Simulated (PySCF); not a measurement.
## Ti(CH3)3: what the settings change

Ti(CH3)3 holds Ti(III), d1, at total charge 0. The structure is a PBE0-D3(BJ)/def2-TZVP geometry optimised for multiplicity 2; coordination trigonal pyramidal, point group C3v, metal–donor distances 2.08 Å.

```
13

Ti    0.0000    0.0000    0.0000
C     2.0507    0.0000   -0.3695
H     2.3664    0.8894   -0.9254
H     2.5798    0.0000    0.5950
H     2.3664   -0.8893   -0.9254
C    -1.0253    1.7759   -0.3695
H    -1.2899    2.2341    0.5950
H    -0.4130    2.4940   -0.9254
H    -1.9534    1.6047   -0.9254
C    -1.0253   -1.7759   -0.3695
H    -1.2899   -2.2341    0.5950
H    -1.9534   -1.6047   -0.9254
H    -0.4130   -2.4940   -0.9254
```

Method (PySCF 2.14, density fitting): CASSCF(1,5) with orbitals averaged over all microstates of the shell, strongly contracted NEVPT2 on the averaged canonical orbitals; basis x2c-TZVPall on the metal, x2c-SVPall elsewhere; spin-free X2C; gas phase; spin-orbit coupling by state interaction with the mean-field operator over all roots.

Base run: NEVPT2 ground state 2A1, next 2E at 4346, then 2E at 17774 cm⁻¹, ζ 108 cm⁻¹, g 1.857 1.857 2.000, μeff(300 K) 1.78 μB.

Q: What happens with the basis x2c-TZVPall on all atoms?

A: NEVPT2 ground state 2A1, next 2E at 4364, then 2E at 17446 cm⁻¹, ζ 108 cm⁻¹, g 1.857 1.857 2.000, μeff(300 K) 1.78 μB. It took 16 s against 7.7 s on a shared host of the same kind.

NEVPT2 lifts 2E from 3279 to 4346 cm⁻¹; on the d shell alone such lifts tend to overshoot. An active orbital has only 0.73 squared overlap with the free ion's shell, so the metal shell alone is a small active space here. NEVPT2 on the d shell alone tends to put d–d bands too high for such charged or covalently bound ions.

Hardware for the timed runs behind this: one thread of Arm Neoverse V1. The machines were shared with other jobs.
